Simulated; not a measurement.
Relaxation of C₂H₇AlFN (12 atoms, charge 0, multiplicity 1), to a largest force component of 0.02 eV/Å in at most 40 steps.

All numbers below come from an electronic-structure code, RKS PBE-D4/6-31G.

```xyz
12
Properties=species:S:1:pos:R:3
C -1.186 0.146 0.660
C 0.098 0.348 -0.079
N 1.165 0.384 0.874
F 0.161 1.539 -0.812
Al 0.371 -1.188 -1.371
H -1.404 1.068 1.328
H -1.215 -0.741 1.254
H -2.032 0.176 -0.090
H 2.095 0.569 0.411
H 1.069 1.213 1.535
H -0.701 -1.440 -2.498
H 1.656 -2.130 -1.177
```

Task: Where does it end, and by what steps?

Result: The forces met the threshold. The force dipped under the threshold on the way, but the program's further checks kept it going. Limits of this set-up: no polarisation functions. After 26 steps the energy has fallen by 2.198 eV; F4 moved furthest, 2.20 Å. Parted: C2–F4 (1.40 → 2.97 Å). Joined: F4–Al5 (2.79 → 1.76 Å).

```json
{"step": "0", "energy less start (eV)": "0.0000", "largest force component (eV/Å)": "3.009", "accepted": "yes"}
{"step": "1", "energy less start (eV)": "-0.3992", "largest force component (eV/Å)": "1.519", "accepted": "yes"}
{"step": "2", "energy less start (eV)": "-0.5520", "largest force component (eV/Å)": "0.961", "accepted": "yes"}
{"step": "3", "energy less start (eV)": "-0.6453", "largest force component (eV/Å)": "0.810", "accepted": "yes"}
{"step": "4", "energy less start (eV)": "-0.8073", "largest force component (eV/Å)": "0.727", "accepted": "yes"}
{"step": "5", "energy less start (eV)": "-1.0497", "largest force component (eV/Å)": "1.000", "accepted": "yes"}
{"step": "6", "energy less start (eV)": "-1.4028", "largest force component (eV/Å)": "1.153", "accepted": "yes"}
{"step": "7", "energy less start (eV)": "-1.6905", "largest force component (eV/Å)": "1.161", "accepted": "yes"}
{"step": "8", "energy less start (eV)": "-1.7968", "largest force component (eV/Å)": "2.419", "accepted": "yes"}
{"step": "9", "energy less start (eV)": "-1.9880", "largest force component (eV/Å)": "0.354", "accepted": "yes"}
{"step": "10", "energy less start (eV)": "-2.0278", "largest force component (eV/Å)": "0.484", "accepted": "yes"}
{"step": "11", "energy less start (eV)": "-2.0578", "largest force component (eV/Å)": "0.412", "accepted": "yes"}
{"step": "12", "energy less start (eV)": "-2.0827", "largest force component (eV/Å)": "0.384", "accepted": "yes"}
{"step": "13", "energy less start (eV)": "-2.1057", "largest force component (eV/Å)": "0.463", "accepted": "yes"}
{"step": "14", "energy less start (eV)": "-2.1324", "largest force component (eV/Å)": "0.422", "accepted": "yes"}
{"step": "15", "energy less start (eV)": "-2.1483", "largest force component (eV/Å)": "0.493", "accepted": "yes"}
{"step": "16", "energy less start (eV)": "-2.1743", "largest force component (eV/Å)": "0.260", "accepted": "yes"}
{"step": "17", "energy less start (eV)": "-2.1863", "largest force component (eV/Å)": "0.240", "accepted": "yes"}
{"step": "18", "energy less start (eV)": "-2.1921", "largest force component (eV/Å)": "0.146", "accepted": "yes"}
{"step": "19", "energy less start (eV)": "-2.1933", "largest force component (eV/Å)": "0.107", "accepted": "yes"}
{"step": "20", "energy less start (eV)": "-2.1943", "largest force component (eV/Å)": "0.138", "accepted": "yes"}
{"step": "21", "energy less start (eV)": "-2.1973", "largest force component (eV/Å)": "0.067", "accepted": "yes"}
{"step": "22", "energy less start (eV)": "-2.1976", "largest force component (eV/Å)": "0.044", "accepted": "yes"}
{"step": "23", "energy less start (eV)": "-2.1978", "largest force component (eV/Å)": "0.018", "accepted": "yes"}
{"step": "24", "energy less start (eV)": "-2.1980", "largest force component (eV/Å)": "0.013", "accepted": "yes"}
{"step": "25", "energy less start (eV)": "-2.1981", "largest force component (eV/Å)": "0.021", "accepted": "yes"}
{"step": "26", "energy less start (eV)": "-2.1981", "largest force component (eV/Å)": "0.013", "accepted": "yes"}
```

```xyz
12
Properties=species:S:1:pos:R:3
C -1.242 0.496 0.819
C 0.075 0.068 0.274
N 1.150 0.211 1.023
F -0.445 0.442 -2.625
Al 0.397 -0.731 -1.624
H -1.216 0.964 1.822
H -1.918 -0.379 0.840
H -1.698 1.193 0.092
H 2.059 -0.049 0.622
H 1.144 0.587 1.981
H -0.278 -2.219 -1.588
H 2.046 -0.639 -1.601
```

Whether the end is a true minimum wasn't checked by a vibrational analysis.

Run time: 2.3 min on 1 thread of Intel(R) Xeon(R) Platinum 8259CL CPU @ 2.50GHz (Skylake/Cascade Lake), on a shared host, peak memory 0.19 GiB.
